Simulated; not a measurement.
Sb2+, configuration [Kr] 4d10 5p1 5d2 (not the ground configuration). All-electron calculation, scalar-relativistic Kohn-Sham, SCAN, spin-unpolarised, spherical densities, finite nucleus; meta-GGA in the generalised Kohn-Sham scheme; Fermi nuclear charge, rms radius 4.6802 fm. Program: a radial shooting solver on a logarithmic mesh with Libxc functionals.

Radial electron density D(r) = 4 pi r^2 rho(r):

r (bohr)  D(r) (e/bohr)
0.002903          10.04
0.003379          12.68
0.003934          15.89
0.004617          19.94
0.005375          24.48
0.006257          29.66
0.007284          35.43
0.008548          41.94
0.009951          48.25
0.01158           54.28
0.01349           59.54
0.01583           63.65
0.01842           65.72
0.02145           65.76
0.02497           63.95
0.0293            60.86
0.03411           58.11
0.03971           57.14
0.04623           59.23
0.05425           65.15
0.06316           73.15
0.07353           80.77
0.0856            84.70
0.1005            82.42
0.1169            74.70
0.1361            65.36
0.1585            59.53
0.186             60.42
0.2165            66.06
0.2521            70.20
0.2934            66.61
0.3444            53.38
0.4009            37.30
0.4667            25.41
0.5433            21.41
0.6376            23.29
0.7422            25.34
0.8641            23.79
1.006             18.74
1.18              12.17
1.374             7.032
1.6               3.768
1.863             2.135
2.186             1.474
2.544             1.248
2.962             1.078
3.448            0.8533
4.047            0.5725
4.711            0.3254
5.484            0.1484
6.385           0.05217
7.493           0.01251
8.723          0.002258
10.15         0.0002753

D(r) has 4 maxima, at r = 0.0200, 0.0884, 0.256, 0.760 bohr, and minima at 0.0391, 0.168, 0.548 bohr, inside which lie 2.00, 11.14, 28.94 electrons.

Time and hardware: the calculation behind this took 0.16 s of wall time on one thread (processor not recorded).
